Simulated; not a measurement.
Question: All-electron calculation, scalar-relativistic Kohn-Sham, LDA (Slater exchange, Perdew-Wang correlation), spin-polarised, spherical densities, finite nucleus; open shells are filled with parallel spins first (spin-orbit coupling, left out, can overturn this in heavy ions); Fermi nuclear charge, rms radius of each element as measured or else 0.836 A^(1/3) + 0.57 fm. Program: a radial shooting solver on a logarithmic mesh with Libxc functionals. Each species is in its NIST ground configuration. Rank Sc+, Lu+, Lr+ by radius at which the density is 0.001 e/bohr^3 (bohr), largest first.

Answer: Lu+ 4.61, Lr+ 4.54, Sc+ 4.24.

Time and hardware: 6 timed runs behind this needed 0.12 to 0.36 s of wall time each (median 0.28 s), on one thread (processor not recorded).
